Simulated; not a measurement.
Z-matrix (Å, degrees):
```
C
Ge 1 1.920
H 1 1.089 2 109.8
H 1 1.090 2 109.4 3 -120.3
H 1 1.090 2 108.9 3 120.0
O 2 1.758 1 108.2 3 175.1
O 2 1.767 1 114.1 3 -64.2
Cl 2 2.164 1 111.5 3 54.6
H 6 0.961 2 112.8 1 168.5
H 7 0.960 2 112.1 1 117.7
```

Total charge 0; spin multiplicity 1.

**Question.** List the ωB97M-V/def2-TZVPP orbital energies in eV. (An estimate is asked.)

**Answer.** Computed: Occupied: -10867.75, -2771.77, -1363.45, -1211.21, -1211.17, -1211.15, -526.26, -526.24, -281.82, -262.16, -199.63, -199.50, -199.50, -175.39, -124.71, -124.63, -124.57, -37.62, -37.58, -37.44, -37.39, -37.36, -30.87, -30.24, -25.49, -22.91, -18.40, -16.62, -15.39, -14.44, -14.34, -13.48, -12.94, -12.53, -11.94, -11.47, -11.35, -11.20. Lowest empty: 1.78, 2.88, 2.92, 3.24, 4.43, 4.48, 4.58, 4.65.

Wall-clock times of runs on this molecule (10 atoms): B97M-V/def2-TZVPP single point, 11 s; wB97M-V/def2-TZVPP single point, 15 s. They ran on 4 threads (processor not recorded). The program was a development build.
